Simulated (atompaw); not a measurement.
Building the PAW (atompaw) potential for Cd (Z = 48) (LDA (PW92), scalar-relativistic).

* Element: Cd (Z = 48)
* Generator: atompaw 4.2.0.5
* Type: PAW
* Functional: LDA (PW92)
* Relativity: scalar-relativistic
* Frozen core: [Kr] 4d10
* Valence charge: 2
* Reference configuration: 5s1.5 5p0.5
* Partial waves: 5s (bound): rc 2.75 bohr; 5s channel at 0.1 Ry: rc 2.75 bohr; 5p (bound): rc 3.00 bohr; 5p channel at 1.9 Ry: rc 3.00 bohr
* Local potential: troulliermartins scheme with l = 2 at 0 Ry, radius 2.35 bohr
* Core correction: smooth core density matched at 2.05 bohr
* Augmentation charge: sinc compensation charge, radius 2.30 bohr; PAW radius 3.00 bohr; waves and projectors: custom rrkj gramschmidtortho

All-electron outer shells of the reference configuration (LDA (PW92), scalar-relativistic, ld1.x):

```json
{"shell": "4p", "level (eV)": "-68.01", "outermost node (bohr)": "0.43", "outermost maximum (bohr)": "0.84"}
{"shell": "4d", "level (eV)": "-12.89", "outermost node (bohr)": "0.42", "outermost maximum (bohr)": "0.98"}
{"shell": "5s", "level (eV)": "-6.63", "outermost node (bohr)": "1.06", "outermost maximum (bohr)": "2.29"}
{"shell": "5p", "level (eV)": "-1.84", "outermost node (bohr)": "1.19", "outermost maximum (bohr)": "3.17"}
```

(1) Is a potential produced?

Results:

(1) No. atompaw 4.2.0.5 stopped with "atompaw: The overlap operator has at least one negative eigenvalue!": the overlap operator built from these waves and projectors is not positive definite.

Time and hardware: the atompaw run behind this lasted 4.8 s of wall time on one thread (processor not recorded).
